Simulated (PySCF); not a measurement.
C2H6BF3O, charge +1, doublet, at the geometry of the source list (a state made from the parent by changing its charge; the spin is typed, not shown lowest); TPSS/cc-pVDZ run with PySCF.

The PySCF input:
```python
from pyscf import gto, scf, dft

mol = gto.M(
    atom='''
B    -0.84490000   -0.56930000    1.19510000
F    -0.12640000    0.22900000    2.01150000
F    -0.59430000   -1.87640000    1.32960000
F    -2.13210000   -0.22540000    1.07980000
C     1.11390000   -0.68050000   -0.54940000
O    -0.21590000   -0.20410000   -0.36920000
C    -0.34680000    1.18180000   -0.66980000
H     1.80810000   -0.16810000    0.12210000
H     1.10740000   -1.74470000   -0.32300000
H     1.40880000   -0.52090000   -1.58830000
H    -0.10490000    1.34040000   -1.72240000
H     0.31000000    1.78400000   -0.03640000
H    -1.38290000    1.45430000   -0.47960000
''',
    basis='cc-pvdz',
    charge=1,
    spin=1,
    verbose=4,
)

mf = dft.UKS(mol)
mf.xc = 'tpss'
mf.kernel()
mf.analyze()
```

Q: Write the output that PySCF gives for this input, abridged.

A: 
```
PySCF version 2.14.0

[INPUT] verbose = 4
[INPUT] num. atoms = 13
[INPUT] num. electrons = 57
[INPUT] charge = 1
[INPUT] spin (= nelec alpha-beta = 2S) = 1
[INPUT] symmetry False subgroup None
[INPUT] Mole.unit = angstrom
[INPUT] Symbol           X                Y                Z      unit          X                Y                Z       unit  Magmom
[...]
nuclear repulsion = 351.375981681705
number of shells = 53
number of NR pGTOs = 224
number of NR cGTOs = 128
basis = cc-pvdz
ecp = {}

******** <class 'pyscf.dft.uks.UKS'> ********
method = UKS
initial guess = minao
damping factor = 0
level_shift factor = 0
DIIS = <class 'pyscf.scf.diis.CDIIS'>
diis_start_cycle = 1
diis_space = 8
diis_damp = 0
SCF conv_tol = 1e-09
SCF conv_tol_grad = None
SCF max_cycles = 50
direct_scf = True
direct_scf_tol = 1e-13
number electrons alpha = 29  beta = 28
XC library pyscf.dft.libxc version 7.1.2
    S. Lehtola, C. Steigemann, M. J. T. Oliveira, and M. A. L. Marques,  SoftwareX 7, 1–5 (2018)
XC functionals = tpss
    J. Tao, J. P. Perdew, V. N. Staroverov, and G. E. Scuseria,  Phys. Rev. Lett. 91, 146401 (2003)
    J. P. Perdew, J. Tao, V. N. Staroverov, and G. E. Scuseria,  J. Chem. Phys. 120, 6898 (2004)
    J. Tao, J. P. Perdew, V. N. Staroverov, and G. E. Scuseria,  Phys. Rev. Lett. 91, 146401 (2003)
    J. P. Perdew, J. Tao, V. N. Staroverov, and G. E. Scuseria,  J. Chem. Phys. 120, 6898 (2004)
radial grids:
    Treutler-Ahlrichs [JCP 102, 346 (1995); DOI:10.1063/1.469408] (M4) radial grids

becke partition: Becke, JCP 88, 2547 (1988); DOI:10.1063/1.454033
pruning grids: <function nwchem_prune>
grids dens level: 3
symmetrized grids: False
atomic radii adjust function: <function treutler_atomic_radii_adjust>
small_rho_cutoff = 0
Set gradient conv threshold to 3.16228e-05
tot grids = 158000
init E= -480.234112767402

cycle= 1 E= -479.094326887547  delta_E= 1.14  |g|= 0.648  |ddm|= 2.33

cycle= 2 E= -478.247403984638  delta_E= 0.847  |g|= 1.66  |ddm|= 1.52

cycle= 3 E= -479.225370990756  delta_E= -0.978  |g|= 0.278  |ddm|= 1.28
cycle= 4 E= -479.109025484125  delta_E= 0.116  |g|= 0.512  |ddm|= 0.989
cycle= 5 E= -479.233011119593  delta_E= -0.124  |g|= 0.188  |ddm|= 0.995
cycle= 6 E= -479.172727064388  delta_E= 0.0603  |g|= 0.347  |ddm|= 0.98
cycle= 7 E= -479.232819756392  delta_E= -0.0601  |g|=  0.2  |ddm|= 0.988
cycle= 8 E= -479.235291590293  delta_E= -0.00247  |g|= 0.187  |ddm|= 0.0205
cycle= 9 E= -479.239864294125  delta_E= -0.00457  |g|= 0.166  |ddm|= 0.0879

[...]
SCF not converged.
Total Energy =                        -479.257126975899439
[...]
spin_pop of  8 H 2px       0.00000
spin_pop of  8 H 2py      -0.00001
spin_pop of  8 H 2pz       0.00000
spin_pop of  9 H 1s        0.03531
spin_pop of  9 H 2s        0.00066
spin_pop of  9 H 2px       0.00001
spin_pop of  9 H 2py       0.00000
spin_pop of  9 H 2pz       0.00006
spin_pop of  10 H 1s        0.03572
spin_pop of  10 H 2s        0.00066
spin_pop of  10 H 2px       0.00002
spin_pop of  10 H 2py       0.00000
spin_pop of  10 H 2pz       0.00006
spin_pop of  11 H 1s        0.06487
spin_pop of  11 H 2s        0.00080
spin_pop of  11 H 2px       0.00006
spin_pop of  11 H 2py       0.00006
spin_pop of  11 H 2pz       0.00004
spin_pop of  12 H 1s        0.00088
spin_pop of  12 H 2s        0.00008
spin_pop of  12 H 2px      -0.00000
spin_pop of  12 H 2py       0.00000
spin_pop of  12 H 2pz       0.00001
 ** Mulliken Spin Density (per atom)  **
spin density of  0 B =     -0.02235
spin density of  1 F =      0.12829
spin density of  2 F =      0.08257
spin density of  3 F =      0.10692
spin density of  4 C =      0.02734
spin density of  5 O =      0.43947
spin density of  6 C =      0.03264
spin density of  7 H =      0.06516
spin density of  8 H =      0.00067
spin density of  9 H =      0.03605
spin density of  10 H =      0.03645
spin density of  11 H =      0.06582
spin density of  12 H =      0.00097
 ** Mulliken pop alpha/beta on meta-lowdin orthogonal AOs **
 ** Mulliken pop       alpha | beta **
In total            29.00000 | 28.00000
 ** Mulliken atomic charges   ( Nelec_alpha | Nelec_beta ) **
charge of  0B =      0.67577  (     2.15094      2.17329 )
charge of  1F =     -0.21635  (     4.67232      4.54403 )
charge of  2F =     -0.22967  (     4.65612      4.57355 )
charge of  3F =     -0.21764  (     4.66228      4.55536 )
charge of  4C =     -0.05910  (     3.04322      3.01588 )
charge of  5O =      0.01600  (     4.21173      3.77226 )
charge of  6C =     -0.05545  (     3.04404      3.01140 )
charge of  7H =      0.19020  (     0.43748      0.37232 )
charge of  8H =      0.17396  (     0.41335      0.41268 )
charge of  9H =      0.17827  (     0.42889      0.39284 )
charge of  10H =      0.17992  (     0.42827      0.39181 )
charge of  11H =      0.19160  (     0.43711      0.37129 )
charge of  12H =      0.17247  (     0.41425      0.41328 )

WARN: System has nonzero charge 1; the dipole moment is origin-dependent.
Location of origin: [0. 0. 0.]

Dipole moment(X, Y, Z, Debye):  2.43244,  1.73006, -3.53671
```

Convergence was not reached.
